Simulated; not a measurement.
Results of a calculation; reference values are marked as such.
All-electron atom: the technetium ion Tc2+ in [Kr] 4d5 (the NIST ground configuration).

Level of theory: Dirac Kohn-Sham, BLYP, spin-unpolarised, spherical densities, point nucleus; open shells are shared between the two j in proportion to 2j + 1 (a radial shooting solver on a logarithmic mesh with Libxc functionals).

Energy parts (hartree):
total: -4285.97002
kinetic: 4452.36041
electron-nucleus: -10331.95467
Hartree: 1722.24960
exchange-correlation: -128.62536

Orbitals (lengths in bohr, moments of r in powers of bohr; r(max) is where P^2 peaks):
orbital,occ.,eigenvalue (hartree),r(max),small-component weight
1s1/2,2,-767.2723,0.02228,2.46e-02
2s1/2,2,-109.9537,0.1263,5.07e-03
2p1/2,2,-101.4489,0.09812,5.08e-03
2p3/2,4,-97.10041,0.1020,4.91e-03
3s1/2,2,-19.63428,0.3725,1.37e-03
3p1/2,2,-16.36648,0.3594,1.31e-03
3p3/2,4,-15.63941,0.3689,1.27e-03
3d3/2,4,-9.85501,0.3097,1.15e-03
3d5/2,6,-9.71525,0.3124,1.14e-03
4s1/2,2,-3.28879,0.9487,3.21e-04
4p1/2,2,-2.33298,1.006,2.72e-04
4p3/2,4,-2.22381,1.030,2.61e-04
4d3/2,2,-0.83060,1.257,1.46e-04
4d5/2,3,-0.81931,1.269,1.43e-04
5s1/2,0,-0.68395,2.525,5.19e-05
5p1/2,0,-0.49704,2.973,3.79e-05
5p3/2,0,-0.48534,3.042,3.67e-05

The highest occupied level is 4d5/2 at -22.294 eV. For comparison, the ionisation energy in NIST's Atomic Spectra Database is 29.550 eV (semi-empirical). In exact Kohn-Sham theory the highest level is minus the ionisation energy, but local and semilocal functionals leave it too shallow, through self-interaction and a potential that decays too fast; potentials with the right tail come closer. The density falls to 0.001 e/bohr^3 at r = 3.57 bohr. Summed over all electrons, <r^2> = 31.49 bohr^2, which gives a Langevin (diamagnetic) susceptibility term of -24.9 x 10^-6 cm^3/mol.

Beside tabulated values, note that spin-unpolarised runs miss the spin-polarisation part of the exchange energy of open shells.

The run behind this needed 0.22 s on one thread (processor not recorded).
